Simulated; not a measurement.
## Reading a saddle point

A first-order saddle point of CH₉FGe₂Si, closed shell, PBE0-D4/def2-TZVP, with one imaginary mode of 169i cm⁻¹:

```json
{"atom": "Ge1", "x (Å)": "0.5140", "y (Å)": "1.5576", "z (Å)": "0.8548"}
{"atom": "Ge2", "x (Å)": "-0.3669", "y (Å)": "0.2244", "z (Å)": "-1.3354"}
{"atom": "F3", "x (Å)": "-1.2764", "y (Å)": "1.3385", "z (Å)": "0.0658"}
{"atom": "H4", "x (Å)": "-0.9028", "y (Å)": "0.9798", "z (Å)": "-2.6041"}
{"atom": "C5", "x (Å)": "-1.5498", "y (Å)": "-1.3477", "z (Å)": "-1.2793"}
{"atom": "H6", "x (Å)": "-0.2121", "y (Å)": "2.2244", "z (Å)": "2.0477"}
{"atom": "H7", "x (Å)": "1.2475", "y (Å)": "2.6367", "z (Å)": "0.0457"}
{"atom": "Si8", "x (Å)": "1.7840", "y (Å)": "-0.3592", "z (Å)": "1.4388"}
{"atom": "H9", "x (Å)": "-2.5900", "y (Å)": "-1.0134", "z (Å)": "-1.2722"}
{"atom": "H10", "x (Å)": "-1.3920", "y (Å)": "-1.9540", "z (Å)": "-2.1752"}
{"atom": "H11", "x (Å)": "-1.3591", "y (Å)": "-1.9627", "z (Å)": "-0.3999"}
{"atom": "H12", "x (Å)": "2.8028", "y (Å)": "-0.5465", "z (Å)": "0.3762"}
{"atom": "H13", "x (Å)": "0.8550", "y (Å)": "-1.5186", "z (Å)": "1.4646"}
{"atom": "H14", "x (Å)": "2.4456", "y (Å)": "-0.2596", "z (Å)": "2.7726"}
```

Program: an electronic-structure code. Basis: def2-TZVPP and def2-QZVPP. Cores are frozen in the correlated methods. Filled d shells of the heavier atoms are correlated. The def2 sets are not built for correlating such inner shells, so the correlated values are less sure here. Extrapolation: Hartree–Fock as exp(−7.88 √X), correlation as X^−2.97.

(1) Which contacts change along the imaginary mode, and what lies on either side? (A judgement: the text doesn't fix the answer.)

(2) Which side is lower, and how far does the saddle lie above each? (Judge from chemistry; the value comes from the calculation.)

T1 diagnostic: at most 0.014.

## Answers

(1) The calculation gives: The step is CH₉FGe₂Si ([CH3][GeH]([F])[GeH2][SiH3]) → GeSiH₅F ([F][GeH2][SiH3]) + CH₄Ge ([CH3][GeH]), with the molecules in contact on both sides. Shortening one way: Ge1–F3; lengthening the same way: Ge1–Ge2, Ge2–F3.
```json
{"pair": "Ge1–F3", "one side (Å)": "3.39", "saddle (Å)": "1.97", "other side (Å)": "1.82"}
{"pair": "Ge1–Ge2", "one side (Å)": "2.43", "saddle (Å)": "2.71", "other side (Å)": "3.17"}
{"pair": "Ge2–F3", "one side (Å)": "1.75", "saddle (Å)": "2.01", "other side (Å)": "2.20"}
```

(2) Computed: The side with Ge1–Ge2, Ge2–F3 short is lower by 1.747 eV; the saddle lies 1.948 eV above it and 0.201 eV above the other (CCSD(T) at an estimated basis limit (MP2 extrapolated from triple and quadruple zeta, plus CCSD(T) − MP2 in triple zeta); electronic energies).

Losses and insertions of silylenes and their heavier kin drive the gas-phase chemistry of silicon and germanium vapour deposition.

Labels in which every atom is bracketed show which atoms are joined, not bond orders.

For scale, one of the runs: CCSD(T)/def2-TZVPP, 326 basis functions (an equivalent command: `dft run in.yaml --threads 2 --backend cuda`). The run took 23 s on 2 CPU threads and a share of one NVIDIA H100 (shared host), with 1.4 GiB of host memory at its peak.
